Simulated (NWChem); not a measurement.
```
         SMILES         formula  geometry optimised at
-  ------------  --------------  ---------------------
A     [Cl][SnH]  SnHCl, singlet          PBE0/def2-SVP
B  [SiH3]/C=C\I         C2H5ISi          PBE0/def2-SVP
C  F[Si](F)(I)F           SiIF3          PBE0/def2-SVP
D        S[Te]I           HTeSI          PBE0/def2-SVP
```

Problem. Rank by dipole moment, lowest first, as NWChem gives it at PBE/STO-3G, non-relativistic. Flexible species stand in one conformer each, which need not be the lowest.

Solution. B (1.32 D), C (1.99 D), D (2.31 D), A (2.58 D)
